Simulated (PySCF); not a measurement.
**A survey of ²⁹Si NMR shifts**

Computed data (PySCF 2.14): GIAO PBE0/pcSseg-1 shieldings, structure optimised with GFN2-xTB. In vacuum, relativity neglected, one conformer, averaged over atoms made equivalent by symmetry, fast rotation or ring inversion.

Shieldings were converted by a linear fit to measured shifts: ²⁹Si (scatter 8.9 ppm rms, 25.8 ppm with the 6 outliers that the fit left out vs TMS, solution or neat liquid). A few per cent of atoms miss by over 2 rms, more outside the fitted compound classes.

Q: Give the ²⁹Si shifts of `C#C[Si@@]([SiH3])(Cl)[Si@@H](N)[SiH2]C`, `N#CC1=CC[SiH2]/C1=C\F`, `C#C[Si@@H]([SiH2]Cl)[Si@@H]([SiH3])NC`, `O=C/C=C/O[SiH2][SiH3]`, `C#C[Si@](C)(O)O[SiH3]`.

A: 
```tsv
compound	environment	δ (ppm)
[CH:1]#[C:2][Si@@:3]([SiH3:4])([Cl:5])[Si@@H:6]([NH2:7])[SiH2:8][CH3:9]	Si3: silicon bonded to C, Cl, 2 Si	-21.3
[CH:1]#[C:2][Si@@:3]([SiH3:4])([Cl:5])[Si@@H:6]([NH2:7])[SiH2:8][CH3:9]	Si6: silicon bonded to N, 2 Si, H	-32.1
[CH:1]#[C:2][Si@@:3]([SiH3:4])([Cl:5])[Si@@H:6]([NH2:7])[SiH2:8][CH3:9]	Si8: silicon bonded to C, Si, 2 H	-76.7
[CH:1]#[C:2][Si@@:3]([SiH3:4])([Cl:5])[Si@@H:6]([NH2:7])[SiH2:8][CH3:9]	Si4: silicon bonded to Si, 3 H	-89.4
N#CC1=CC[SiH2]/C1=C\F	silicon bonded to 2 C, 2 H, in a 5-membered ring	-43.5
[CH:1]#[C:2][Si@@H:3]([SiH2:4][Cl:5])[Si@@H:6]([SiH3:7])[NH:8][CH3:9]	Si4: silicon bonded to Cl, Si, 2 H	-33.1
[CH:1]#[C:2][Si@@H:3]([SiH2:4][Cl:5])[Si@@H:6]([SiH3:7])[NH:8][CH3:9]	Si6: silicon bonded to N, 2 Si, H	-37.2
[CH:1]#[C:2][Si@@H:3]([SiH2:4][Cl:5])[Si@@H:6]([SiH3:7])[NH:8][CH3:9]	Si3: silicon bonded to C, 2 Si, H	-91.0
[CH:1]#[C:2][Si@@H:3]([SiH2:4][Cl:5])[Si@@H:6]([SiH3:7])[NH:8][CH3:9]	Si7: silicon bonded to Si, 3 H	-102.5
[O:1]=[CH:2]/[CH:3]=[CH:4]/[O:5][SiH2:6][SiH3:7]	Si6: silicon bonded to O, Si, 2 H	-29.6
[O:1]=[CH:2]/[CH:3]=[CH:4]/[O:5][SiH2:6][SiH3:7]	Si7: silicon bonded to Si, 3 H	-103.6
[CH:1]#[C:2][Si@:3]([CH3:4])([OH:5])[O:6][SiH3:7]	Si3: silicon bonded to 2 C, 2 O	-44.3
[CH:1]#[C:2][Si@:3]([CH3:4])([OH:5])[O:6][SiH3:7]	Si7: silicon bonded to O, 3 H	-44.6
```

Q: Match the shifts -44.4, -54.4, -69.2 ppm to `C=C(F)C/C(Cl)=C/C[SiH3]`, `F[C@@H]1C[SiH2]CC/C1=C\Cl`, `N#C/C=C1C=C/C(=C/F)[SiH2]/1`.

A: -44.4: F[C@@H]1C[SiH2]CC/C1=C\Cl (silicon bonded to 2 C, 2 H, in a 6-membered ring); -54.4: N#C/C=C1C=C/C(=C/F)[SiH2]/1 (silicon bonded to 2 C, 2 H, in a 5-membered ring); -69.2: C=C(F)C/C(Cl)=C/C[SiH3] (silicon bonded to C, 3 H).

Time and hardware: 8 timed runs behind this (PBE0/pcSseg-1 NMR shielding; inputs of 15 to 21 atoms) needed 22 s to 1.9 min of wall time each (median 75 s), on one thread of various Arm Neoverse processors. The hosts were shared with other jobs, which can slow a run.
